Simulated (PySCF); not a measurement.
From computed data to an observable: dipole moment from atomic charges

Al(H)(OH)2(OH2) (AlH5O3), SMILES O.[OH][AlH][OH] (of its parts, which are bonded in the computed structure), neutral, multiplicity 1. Atoms are numbered in the order given.

```xyz
9

Al     0.4645     0.3812     0.0000
H      2.0002     0.7635     0.0000
O     -0.4428     0.4840     1.4799
H     -0.3543     1.1528     2.1622
O     -0.4428     0.4840    -1.4799
H     -0.3543     1.1528    -2.1622
O      0.0918    -1.5700     0.0000
H     -0.4896    -1.6046    -0.7842
H     -0.4896    -1.6046     0.7842
```

Geometry: B3LYP-D3(BJ)/def2-SVP. The values are those of a single conformer.

Charges (e) from PBE/def2-TZVP (PySCF):

| atom | IAO | ESP fit |
|---|---|---|
| Al1 | 1.047 | 0.890 |
| H2 | -0.251 | -0.290 |
| O3 | -0.846 | -0.834 |
| H4 | 0.359 | 0.410 |
| O5 | -0.846 | -0.834 |
| H6 | 0.359 | 0.410 |
| O7 | -0.606 | -0.613 |
| H8 | 0.393 | 0.431 |
| H9 | 0.393 | 0.431 |

The dipole moment of the full density is 1.28 D.

Problem. What dipole moment does each set of point charges give, and which comes closer to that of the density?

Solution. 
μ = Σ q r, and 1 e Å = 4.8032 D.
IAO: Σ q r = (0.039, -0.094, 0.000) e Å, |μ| = 0.49 D.
ESP fit: Σ q r = (-0.197, -0.165, 0.000) e Å, |μ| = 1.23 D.
ESP fit comes closer in size. Point charges leave out the atoms' own dipoles (lone pairs, polarised bonds); fits to the potential absorb them, partitions of the density don't.
